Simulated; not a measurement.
Molecule: diethylaminoboronic acid, C4H12BNO2, charge 0, multiplicity 1. 
Structure (B3LYP-D3(BJ)/def2-TZVP minimum search):
```xyz
20

C      2.0386     1.5585     0.2462
C      1.0227     1.1086    -0.8005
N      0.1747     0.0007    -0.3480
C      0.8070    -1.2920    -0.5789
C      0.1212    -2.5251    -0.0092
B     -1.0679     0.3117     0.2648
O     -2.0165    -0.5761     0.7391
O     -1.3858     1.6494     0.4130
H      2.6752     2.3524    -0.1512
H      2.6867     0.7370     0.5582
H      1.5233     1.9420     1.1274
H      1.5401     0.7926    -1.7125
H      0.3860     1.9485    -1.0701
H      1.8217    -1.2597    -0.1655
H      0.9303    -1.4355    -1.6608
H      0.7456    -3.3979    -0.2055
H     -0.0099    -2.4570     1.0724
H     -0.8426    -2.7199    -0.4867
H     -1.8062    -1.5035     0.6276
H     -2.2528     1.7500     0.8166
```
Charge 0, spin multiplicity 1.

Quantity: vertical ionisation energy (to the doublet state of charge +1; each state is the SCF solution reached for its spin), in eV. Correlated levels leave the core frozen unless marked. Open shells are spin-unrestricted. No spin-orbit coupling. No relativistic terms. 

```csv
level,program,vertical ionisation energy (eV)
HF/aug-cc-pVDZ,unnamed code,7.37
HF/aug-cc-pVTZ,unnamed code,7.40
SVWN5/def2-TZVPD,unnamed code,8.36
PBE/def2-TZVPD,unnamed code,8.15
r2SCAN/def2-TZVPD,unnamed code,8.18
B3LYP/def2-TZVPD,unnamed code,8.39
PBE0/def2-TZVPD,unnamed code,8.34
BHLYP/def2-TZVPD,unnamed code,8.36
CAM-B3LYP/def2-TZVPD,unnamed code,8.50
wB97M-V/def2-TZVPD,unnamed code,8.51
wB97X-V/def2-TZVPD,unnamed code,8.51
B2PLYP/def2-TZVPD,unnamed code,8.46
MP2/aug-cc-pVDZ,unnamed code,8.71
RI-MP2/aug-cc-pVTZ,unnamed code,8.88
SCS-MP2/aug-cc-pVDZ,unnamed code,8.65
CCSD/aug-cc-pVDZ,unnamed code,8.43
CCSD(T)/aug-cc-pVDZ,unnamed code,8.46
```
